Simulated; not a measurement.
Reactions of C₂H₆OSi (`CO[Si]C`).

Computed with an electronic-structure code on PBE0-D4/def2-TZVP structures; ΔE is electronic, products minus reactants. CBS: MP2 limit from def2 TZ/QZ plus the TZ coupled-cluster correction, frozen cores. This one scheme is used for every species. Functionals use def2-TZVPP. B3LYP here is the variant with VWN-RPA as its local correlation; programs differ in this. def2 core potentials past Kr. For Br, Ge, Mg, Se, Sn outer-core shells are correlated without core-valence functions, which leaves a few kJ/mol of doubt a bond. Scalar relativity is left out up to krypton. Each species was taken in one conformer, which may not be the lowest. Close contacts that the SMILES don't draw, and that count in the energies: Br···B 2.28 Å in `BC(F)Br`.

```csv
reaction,CCSD(T)/CBS(def2) (eV)
`CO[Si]C` + `CC(C)[O][Ge][Cl]` → `CC(C)(C)[O][Ge][Cl]` + `CO[SiH]`,?
`CO[Si]C` + `N[SiH](O)F` → `C[Si]N` + `CO[SiH](O)F`,-0.26
`CO[Si]C` + `[OH][Mg][SH]` → `C[Si]S` + `C[O][Mg][OH]`,?
`CO[Si]C` + `O[SiH2][SeH]` → `CO[SiH2][SeH]` + `C[Si]O`,0.04
`CO[Si]C` + `O[SiH2][Si](O)(F)F` → `C[SiH](O)[Si](O)(F)F` + `C[Si]O`,-1.12
`CO[Si]C` + `[SiH]Cl` → `C[Si]Cl` + `CO[SiH]`,?
`CO[Si]C` + `BC(F)Br` → `CO[Si]Br` + `BC(C)F`,-1.59
`CO[Si]C` + NH₃ → `C[Si]N` + CH₃OH,0.24
`CO[Si]C` + HBr → `C[Si]Br` + CH₃OH,-0.01
`CO[Si]C` + `[Br][SnH2][Br]` → `C[Si]Br` + `C[O][SnH2][Br]`,0.81
```

Problem. Fill in the missing values. (Best estimate.)

Solution. The program gave: `CO[Si]C` + `CC(C)[O][Ge][Cl]` → `CC(C)(C)[O][Ge][Cl]` + `CO[SiH]`: +0.26 eV; `CO[Si]C` + `[OH][Mg][SH]` → `C[Si]S` + `C[O][Mg][OH]`: +0.36 eV; `CO[Si]C` + `[SiH]Cl` → `C[Si]Cl` + `CO[SiH]`: -0.11 eV.

Largest T1 diagnostic: 0.015, for `CO[SiH]`.

Wall times of runs on species here (2 to 16 atoms): PBE0-D4/def2-TZVPP single point (26 runs), 0.46 to 6.5 s each on 2 to 4 threads, plus one NVIDIA H100 GPU for 3 of the runs; PBE0-D4/def2-TZVP vibrational analysis (23 runs), 3.5 s to 2.7 min each on 2 to 4 threads, plus one NVIDIA H100 GPU for one of the runs. They ran on various AMD EPYC and Arm Neoverse processors (where recorded). Some hosts and some GPUs were shared with other jobs. The program was a development build.
